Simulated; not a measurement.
```yaml
crystal:
  periodic: [false, false, false]
  atoms:
    - {symbol: Mg, position_ang: [-0.057721, -0.883316, -0.677408]}
    - {symbol: Mg, position_ang: [0.772698, -0.021750, 1.784692]}
    - {symbol: Mg, position_ang: [-1.400194, 0.472843, -2.977093]}
    - {symbol: Mg, position_ang: [0.076658, 2.743553, 1.929993]}
    - {symbol: Mg, position_ang: [1.098906, -3.592937, 0.230064]}
    - {symbol: Mg, position_ang: [-0.269574, -3.143198, -2.681490]}
    - {symbol: Mg, position_ang: [-0.974027, 2.406060, -0.706012]}
    - {symbol: O, position_ang: [0.884898, 1.417713, 2.973448]}
    - {symbol: O, position_ang: [1.553916, -1.568637, 0.533232]}
    - {symbol: O, position_ang: [-0.770106, 3.746054, 0.600070]}
    - {symbol: O, position_ang: [0.525307, 1.013682, -0.141545]}
    - {symbol: O, position_ang: [-0.889463, 0.628813, 0.445521]}
    - {symbol: O, position_ang: [0.147873, -1.952893, 1.139723]}
    - {symbol: O, position_ang: [-0.699171, -1.265976, -2.453204]}
basis:
  gaussian: {orbitals: def2-TZVPD, initial_orbitals: start.molden}
total_charge: -1
magnetization: {spin_polarized: true, initial_magnetization: 1}
hamiltonian: {xc: pbe0, dispersion: d4}
scf: {omitted_lower_state_checks: [starts]}
output: {orbitals: {seedname: orbitals}}
```

The file start.molden holds the orbitals of an earlier run on this structure, at another level or in another basis.

```sh
$ dft run in.yaml --threads 4 --pin off --events-out ev --progress --plain --max-ram 6963MiB
```

Does this run fit into the memory that it is given?

No. It has 525 basis functions, and the program plans for 11 GiB where 7 GiB are given.

The PBE0-D4/def2-TZVPD single point behind this (14 atoms in its input) lasted 23 s of wall time on 4 threads of Arm Neoverse V2. The host was shared, so the time is rough. The program was a development build.
